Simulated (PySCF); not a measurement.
FGeH₃Si, neutral, multiplicity 1. Atoms are numbered in the order given.

```xyz
6

Ge     0.4292    -0.6755     0.0000
F     -1.2846    -1.1002     0.0000
Si    -0.1019     1.7646     0.0000
H     -0.9197     2.0796     1.2062
H     -0.9197     2.0796    -1.2062
H      1.0921     2.6555     0.0000
```
Charge 0, spin multiplicity 1.

Geometry optimised at r2SCAN-D4/def2-TZVP.

Level of theory: PySCF with PBE/def2-TZVPD.

Mulliken values depend strongly on the basis, most of all with diffuse functions as here. ESP charges are fitted to the potential on shells at 1.4 to 2.0 van der Waals radii. Atomic charges (e):

```csv
atom,Mulliken,meta-Löwdin,ESP fit,IAO
Ge1,0.39,0.52,0.18,0.54
F2,-0.31,-0.46,-0.23,-0.48
Si3,-0.07,0.11,0.41,0.19
H4,0.00,-0.05,-0.11,-0.08
H5,0.00,-0.05,-0.11,-0.08
H6,-0.02,-0.07,-0.14,-0.10
```
